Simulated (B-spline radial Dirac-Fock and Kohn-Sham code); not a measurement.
**Scattering functions of N³⁻**

System: N³⁻, [He] 2s2 2p6, inside a Watson sphere of charge +3 and radius 1.46 Å (a model of the Madelung potential; inside it an electron's potential energy is lowered by 29.6 eV).

The computed values come from an atomic code on a B-spline grid: Dirac-Fock densities. f₀ is the Fourier transform of the spherical electron density, S the Waller-Hartree incoherent function, and s = sin θ/λ. The electron scattering factor follows from the Mott-Bethe formula f_e = 0.023934 Å⁻¹·(Z − f₀)/s².

```
s (Å⁻¹)      f₀      S  f_e (Å)
      0  10.000  0.000        –
   0.09   8.135  2.337   -3.355
   0.11   7.443  3.056   -0.875
   0.13   6.753  3.718    0.350
   0.15   6.098  4.317    0.959
   0.18   5.224  5.101    1.312
   0.22   4.289  5.963    1.341
   0.26   3.594  6.635    1.206
   0.31   2.982  7.241    1.001
   0.38   2.429  7.769    0.758
   0.45   2.084  8.080    0.581
   0.54   1.810  8.336    0.426
   0.65   1.615  8.563    0.305
   0.78   1.467  8.789    0.218
   0.94   1.317  9.037    0.154
   1.12   1.154  9.278    0.112
   1.35   0.955  9.518    0.079
   1.62   0.748  9.710    0.057
   1.94   0.550  9.845    0.041
   2.32   0.381  9.926    0.029
   2.79   0.245  9.970    0.021
   3.35   0.149  9.989    0.015
   4.01   0.087  9.996    0.010
```

f₀ starts at the number of electrons, 10, and has fallen to half at s ≈ 0.19 Å⁻¹. The sum of ⟨r²⟩ over the electrons is 37.87 bohr². For an ion f_e diverges as s goes to zero, because of the net charge.
